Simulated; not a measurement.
Dy58+, configuration [He] 2s2 2p4.

Calculated with a radial shooting solver on a logarithmic mesh with Libxc functionals: Dirac Kohn-Sham, XLYP, spin-unpolarised, spherical densities, finite nucleus; open shells fill j = l - 1/2 first; Fermi nuclear charge, rms radius 5.2218 fm.

Energy parts (hartree):
| part | energy |
|---|---|
| total | -7707.3812 |
| kinetic | 8731.7652 |
| electron-nucleus | -16828.0494 |
| Hartree | 488.3383 |
| exchange-correlation | -99.4353 |

Orbitals (lengths in bohr, moments of r in powers of bohr; <r^-3> diverges for s and p1/2; r(90%) holds 90 % of the orbital's charge):
orbital	occ.	eigenvalue (hartree)	<r^-3>	r(90%)
1s1/2	2	-2165.776	-	0.0382
2s1/2	2	-503.9799	-	0.134
2p1/2	2	-492.6708	-	0.118
2p3/2	2	-461.1477	11790	0.127

The highest occupied level is 2p3/2 at -12548.5 eV. Summed over all electrons, <r^2> = 0.04674 bohr^2, which gives a Langevin (diamagnetic) susceptibility term of -0.037 x 10^-6 cm^3/mol. The density falls to 0.001 e/bohr^3 at r = 0.34 bohr. The electron density at the nucleus is 7.23e+05 e/bohr^3.

The run behind this took 0.04 s (wall time) on one thread (processor not recorded).
